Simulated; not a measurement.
The numbers below are computed, except where a source is named.
Neutral meitnerium, 109 electrons, occupied as [Rn] 5f14 6d6 7s2 7p1 (a chosen configuration; the ground configuration is not known).

Level of theory: Dirac Kohn-Sham, LDA (Slater exchange, VWN5 correlation), spin-unpolarised, spherical densities, point nucleus; open shells fill j = l - 1/2 first (a radial shooting solver on a logarithmic mesh with Libxc functionals).

Energy parts (eV):
total: -1198556.84
kinetic: 1691925.50
electron-nucleus: -3303727.23
Hartree: 430806.08
exchange-correlation: -17561.19

Orbitals (lengths in bohr, moments of r in powers of bohr; r(90%) holds 90 % of the orbital's charge):
| orbital | occ. | eigenvalue (eV) | r(90%) | small-component weight |
|---|---|---|---|---|
| 1s1/2 | 2 | -178807.3 | 0.0195 | 1.94e-01 |
| 2s1/2 | 2 | -35852.88 | 0.0681 | 4.76e-02 |
| 2p1/2 | 2 | -34705.60 | 0.0579 | 4.77e-02 |
| 2p3/2 | 4 | -25378.49 | 0.0751 | 3.66e-02 |
| 3s1/2 | 2 | -9520.760 | 0.166 | 1.66e-02 |
| 3p1/2 | 2 | -9010.659 | 0.159 | 1.66e-02 |
| 3p3/2 | 4 | -6768.576 | 0.190 | 1.33e-02 |
| 3d3/2 | 4 | -6038.796 | 0.169 | 1.32e-02 |
| 3d5/2 | 6 | -5644.320 | 0.177 | 1.25e-02 |
| 4s1/2 | 2 | -2671.153 | 0.344 | 6.42e-03 |
| 4p1/2 | 2 | -2433.045 | 0.343 | 6.31e-03 |
| 4p3/2 | 4 | -1801.239 | 0.402 | 5.03e-03 |
| 4d3/2 | 4 | -1449.725 | 0.399 | 4.81e-03 |
| 4d5/2 | 6 | -1345.305 | 0.415 | 4.54e-03 |
| 4f5/2 | 6 | -882.7148 | 0.399 | 4.19e-03 |
| 4f7/2 | 8 | -852.3496 | 0.406 | 4.08e-03 |
| 5s1/2 | 2 | -671.0795 | 0.673 | 2.39e-03 |
| 5p1/2 | 2 | -568.2527 | 0.692 | 2.27e-03 |
| 5p3/2 | 4 | -390.7767 | 0.813 | 1.76e-03 |
| 5d3/2 | 4 | -246.6186 | 0.882 | 1.52e-03 |
| 5d5/2 | 6 | -221.2834 | 0.921 | 1.41e-03 |
| 6s1/2 | 2 | -114.6307 | 1.41 | 6.67e-04 |
| 6p1/2 | 2 | -79.8413 | 1.54 | 5.69e-04 |
| 5f5/2 | 6 | -54.0976 | 1.17 | 9.68e-04 |
| 5f7/2 | 8 | -49.1766 | 1.20 | 9.27e-04 |
| 6p3/2 | 4 | -45.9527 | 1.90 | 3.80e-04 |
| 7s1/2 | 2 | -9.5994 | 3.84 | 9.33e-05 |
| 6d3/2 | 4 | -9.2014 | 2.82 | 1.94e-04 |
| 6d5/2 | 2 | -6.8643 | 3.10 | 1.64e-04 |
| 7p1/2 | 1 | -3.5213 | 5.20 | 5.13e-05 |
| 7p3/2 | 0 | -1.3993 | 7.38 | 2.43e-05 |

The highest occupied level is 7p1/2 at -3.521 eV. The density falls to 0.001 e/bohr^3 at r = 4.71 bohr.

Run on one thread of a shared host, so times are rough (Arm Neoverse N1): 0.33 s of CPU time, 0.33 s wall, 15 iterations on 2728 mesh points.
